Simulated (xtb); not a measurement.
xtb input (GFN1-xTB):

```bash
xtb mol.xyz --gfn 1 --sp --chrg -1 --uhf 0
```
mol.xyz:
```
5

C     -0.00000000    -0.00000000    -2.03845764
C     -0.00000000    -0.00000000    -0.79131676
C      0.00000000     0.00000000     0.56764548
C      0.00000000     0.00000000     1.78765060
H      0.00000000     0.00000000     2.84686993
```

Output:

```
-----------------------------------------------------------
     |                   =====================                   |
     |                           x T B                           |
     |                   =====================                   |
     |                         S. Grimme                         |
     |          Mulliken Center for Theoretical Chemistry        |
     |                    University of Bonn                     |
      -----------------------------------------------------------

   xtb is free software: you can redistribute it and/or modify it under
   the terms of the GNU Lesser General Public License as published by
   the Free Software Foundation, either version 3 of the License, or
   (at your option) any later version.

   xtb is distributed in the hope that it will be useful,
   but WITHOUT ANY WARRANTY; without even the implied warranty of
   MERCHANTABILITY or FITNESS FOR A PARTICULAR PURPOSE.  See the
   GNU Lesser General Public License for more details.

   Cite this work as:
   * C. Bannwarth, E. Caldeweyher, S. Ehlert, A. Hansen, P. Pracht,
     J. Seibert, S. Spicher, S. Grimme, WIREs Comput. Mol. Sci., 2020, 11,
     e01493. DOI: 10.1002/wcms.1493

   for GFN2-xTB:
   * C. Bannwarth, S. Ehlert and S. Grimme., J. Chem. Theory Comput., 2019,
     15, 1652-1671. DOI: 10.1021/acs.jctc.8b01176
   for GFN1-xTB:
   * S. Grimme, C. Bannwarth, P. Shushkov, J. Chem. Theory Comput., 2017,
     13, 1989-2009. DOI: 10.1021/acs.jctc.7b00118
   for GFN0-xTB:
   * P. Pracht, E. Caldeweyher, S. Ehlert, S. Grimme, ChemRxiv, 2019, preprint.
     DOI: 10.26434/chemrxiv.8326202.v1
   for GFN-FF:
   * S. Spicher and S. Grimme, Angew. Chem. Int. Ed., 2020, 59, 15665-15673.
     DOI: 10.1002/anie.202004239

   for ALPB and GBSA implicit solvation:
   * S. Ehlert, M. Stahn, S. Spicher, S. Grimme, J. Chem. Theory Comput.,
     2021, 17, 4250-4261. DOI: 10.1021/acs.jctc.1c00471

   for ddCOSMO and CPCM-X implicit solvation:
   * M. Stahn, S. Ehlert, S. Grimme, J. Phys. Chem. A,
     2023, XX, XXXX-XXXX. DOI: 10.1021/acs.jpca.3c04382

   for DFT-D4:
   * E. Caldeweyher, C. Bannwarth and S. Grimme, J. Chem. Phys., 2017,
     147, 034112. DOI: 10.1063/1.4993215
   * E. Caldeweyher, S. Ehlert, A. Hansen, H. Neugebauer, S. Spicher,
     C. Bannwarth and S. Grimme, J. Chem. Phys., 2019, 150, 154122.
     DOI: 10.1063/1.5090222
   * E. Caldeweyher, J.-M. Mewes, S. Ehlert and S. Grimme, Phys. Chem. Chem. Phys.
     2020, 22, 8499-8512. DOI: 10.1039/D0CP00502A

   for sTDA-xTB:
   * S. Grimme and C. Bannwarth, J. Chem. Phys., 2016, 145, 054103.
     DOI: 10.1063/1.4959605

   in the mass-spec context:
   * V. Asgeirsson, C. Bauer and S. Grimme, Chem. Sci., 2017, 8, 4879.
     DOI: 10.1039/c7sc00601b
   * J. Koopman and S. Grimme, ACS Omega 2019, 4, 12, 15120-15133.
     DOI: 10.1021/acsomega.9b02011

   for metadynamics refer to:
   * S. Grimme, J. Chem. Theory Comput., 2019, 155, 2847-2862
     DOI: 10.1021/acs.jctc.9b00143

   for SPH calculations refer to:
   * S. Spicher and S. Grimme, J. Chem. Theory Comput., 2021, 17, 1701-1714
     DOI: 10.1021/acs.jctc.0c01306

   for ONIOM refer to:
   * C. Plett, A. Katbashev, S. Ehlert, S. Grimme, M. Bursch,
     Phys. Chem. Chem. Phys., 2023, 25, 17860-17868. DOI: 10.1039/D3CP02178E

   for DIPRO refer to:
   * J. Kohn, N. Gildemeister, S. Grimme, D. Fazzi, A. Hansen,
     J. Chem. Phys., 2023, just accepted.

   for PTB refer to:
   * S. Grimme, M. Mueller, A. Hansen, J. Chem. Phys., 2023, 158, 124111.
     DOI: 10.1063/5.0137838

   with help from (in alphabetical order)
   P. Atkinson, C. Bannwarth, F. Bohle, G. Brandenburg, E. Caldeweyher
   M. Checinski, S. Dohm, S. Ehlert, S. Ehrlich, I. Gerasimov, C. Hölzer
   A. Katbashev, J. Kohn, J. Koopman, C. Lavigne, S. Lehtola, F. März, M. Müller,
   F. Musil, H. Neugebauer, J. Pisarek, C. Plett, P. Pracht, F. Pultar,
   J. Seibert, P. Shushkov, S. Spicher, M. Stahn, M. Steiner, T. Strunk,
   J. Stückrath, T. Rose, and J. Unsleber

   ID    Z sym.   atoms
    1    6 C      1-4
    2    1 H      5

           -------------------------------------------------
          |                Calculation Setup                |
           -------------------------------------------------

           -------------------------------------------------
          |                 G F N 1 - x T B                 |
           -------------------------------------------------

        Reference                      10.1021/acs.jctc.7b00118
      * Hamiltonian:
        H0-scaling (s, p, d)           1.850000    2.250000    2.000000
        zeta-weighting                 0.000000
      * Dispersion:
        s8                             2.400000
        a1                             0.630000
        a2                             5.000000
        s9                             0.000000
      * Repulsion:
        kExp                           1.500000
        rExp                           1.000000
      * Coulomb:
        alpha                          2.000000
        third order                    atomic
        anisotropic                    false
      * Halogen bond correction:
        rad-scale                      1.300000
        damping                        0.440000

          ...................................................
          :                      SETUP                      :
          :.................................................:
          :  # basis functions                  18          :
          :  # atomic orbitals                  18          :
          :  # shells                           10          :
          :  # electrons                        18          :
          :  # halogen bonds                     0          :
          :  max. iterations                   250          :
          :  Hamiltonian                  GFN1-xTB          :
          :  restarted?                      false          :
          :  GBSA solvation                  false          :
          :  PC potential                    false          :
          :  electronic temp.          300.0000000     K    :
          :  accuracy                    1.0000000          :
          :  -> integral cutoff          0.2500000E+02      :
          :  -> integral neglect         0.1000000E-07      :
          :  -> SCF convergence          0.1000000E-05 Eh   :
          :  -> wf. convergence          0.2000000E-04 e    :
          :  Broyden damping             0.4000000          :
          :  net charge                         -1          :
          :  unpaired electrons                  0          :
          ...................................................

 iter      E             dE          RMSdq      gap      omega  full diag
   1     -9.1973771 -0.919738E+01  0.119E+01    4.50       0.0  T
   2     -9.2384756 -0.410985E-01  0.715E+00    3.26       1.0  T
   3     -9.2388484 -0.372832E-03  0.242E+00    3.60       1.0  T
   4     -9.2400904 -0.124204E-02  0.120E-01    3.43       1.0  T
   5     -9.2401070 -0.165975E-04  0.319E-02    3.44       1.4  T
   6     -9.2401084 -0.137431E-05  0.132E-02    3.44       3.4  T
   7     -9.2401086 -0.175114E-06  0.126E-03    3.43      35.6  T
   8     -9.2401086 -0.415384E-08  0.355E-04    3.43     126.1  T
   9     -9.2401086 -0.693330E-10  0.929E-05    3.43     481.5  T
  10     -9.2401086 -0.198526E-10  0.139E-07    3.43  100000.0  T

   *** convergence criteria satisfied after 10 iterations ***

         #    Occupation            Energy/Eh            Energy/eV
      -------------------------------------------------------------
         1        2.0000           -0.4118283             -11.2064
       ...           ...                  ...                  ...
         3        2.0000           -0.3465935              -9.4313
         4        2.0000           -0.3098972              -8.4327
         5        2.0000           -0.2571317              -6.9969
         6        2.0000           -0.2571317              -6.9969
         7        2.0000           -0.1680564              -4.5730
         8        2.0000           -0.1680564              -4.5730
         9        2.0000           -0.1382034              -3.7607 (HOMO)
        10                         -0.0119875              -0.3262 (LUMO)
        11                         -0.0119875              -0.3262
        12                          0.0911061               2.4791
        13                          0.1454107               3.9568
        14                          0.1454107               3.9568
       ...                                ...                  ...
        18                          1.6855599              45.8664
      -------------------------------------------------------------
                  HL-Gap            0.1262159 Eh            3.4345 eV
             Fermi-level           -0.0750955 Eh           -2.0435 eV

 SCC (total)                   0 d,  0 h,  0 min,  0.002 sec
 SCC setup                      ...        0 min,  0.000 sec (  2.347%)
 Dispersion                     ...        0 min,  0.000 sec (  1.250%)
 classical contributions        ...        0 min,  0.000 sec (  0.615%)
 integral evaluation            ...        0 min,  0.000 sec ( 23.666%)
 iterations                     ...        0 min,  0.001 sec ( 32.966%)
 molecular gradient             ...        0 min,  0.001 sec ( 35.546%)
 printout                       ...        0 min,  0.000 sec (  3.386%)

         :::::::::::::::::::::::::::::::::::::::::::::::::::::
         ::                     SUMMARY                     ::
         :::::::::::::::::::::::::::::::::::::::::::::::::::::
         :: total energy              -9.005081207971 Eh    ::
         :: gradient norm              0.045099376015 Eh/a0 ::
         :: HOMO-LUMO gap              3.434508938840 eV    ::
         ::.................................................::
         :: SCC energy                -9.240108591750 Eh    ::
         :: -> electrostatic           0.132691586553 Eh    ::
         :: repulsion energy           0.236306685087 Eh    ::
         :: dispersion energy         -0.001279301307 Eh    ::
         :: halogen bond corr.         0.000000000000 Eh    ::
         :: add. restraining           0.000000000000 Eh    ::
         :: total charge              -1.000000000000 e     ::
         :::::::::::::::::::::::::::::::::::::::::::::::::::::

           -------------------------------------------------
          |                Property Printout                |
           -------------------------------------------------

    * Orbital Energies and Occupations

         #    Occupation            Energy/Eh            Energy/eV
      -------------------------------------------------------------
         1        2.0000           -0.4118283             -11.2064
         2        2.0000           -0.3776671             -10.2768
         3        2.0000           -0.3465935              -9.4313
         4        2.0000           -0.3098972              -8.4327
         5        2.0000           -0.2571317              -6.9969
         6        2.0000           -0.2571317              -6.9969
         7        2.0000           -0.1680564              -4.5730
         8        2.0000           -0.1680564              -4.5730
         9        2.0000           -0.1382034              -3.7607 (HOMO)
        10                         -0.0119875              -0.3262 (LUMO)
        11                         -0.0119875              -0.3262
        12                          0.0911061               2.4791
        13                          0.1454107               3.9568
        14                          0.1454107               3.9568
        15                          0.3347913               9.1101
        16                          0.5899889              16.0544
Note: The following floating-point exceptions are signalling: IEEE_DENORMAL
normal termination of xtb
        17                          1.2583989              34.2428
        18                          1.6855599              45.8664
      -------------------------------------------------------------
                  HL-Gap            0.1262159 Eh            3.4345 eV
             Fermi-level           -0.0750955 Eh           -2.0435 eV

  Mulliken/CM5 charges         n(s)   n(p)   n(d)
     1C    -0.56697 -0.56697   1.614  2.953  0.000
     2C    -0.11160 -0.11169   1.079  3.033  0.000
     3C    -0.01639 -0.01891   1.130  2.886  0.000
     4C    -0.29943 -0.35099   1.071  3.228  0.000
     5H    -0.00560  0.04856   1.006  0.000  0.000

Wiberg/Mayer (AO) data.
largest (>0.10) Wiberg bond orders for each atom

 ---------------------------------------------------------------------------
     #   Z sym  total        # sym  WBO       # sym  WBO       # sym  WBO
 ---------------------------------------------------------------------------
     1   6 C    2.973 --     2 C    2.641     4 C    0.285
     2   6 C    3.964 --     1 C    2.641     3 C    1.279
     3   6 C    3.970 --     4 C    2.642     2 C    1.279
     4   6 C    3.951 --     3 C    2.642     5 H    0.987     1 C    0.285
     5   1 H    1.000 --     4 C    0.987
 ---------------------------------------------------------------------------

Topologies differ in total number of bonds
Writing topology from bond orders to xtbtopo.mol

 dipole moment from electron density (au)
     X       Y       Z
  -0.0000  -0.0000   2.1850  total (Debye):    5.554

           -------------------------------------------------
          | TOTAL ENERGY               -9.005081207971 Eh   |
          | GRADIENT NORM               0.045099376015 Eh/α |
          | HOMO-LUMO GAP               3.434508938840 eV   |
           -------------------------------------------------

------------------------------------------------------------------------
------------------------------------------------------------------------
 total:
 SCF:
```
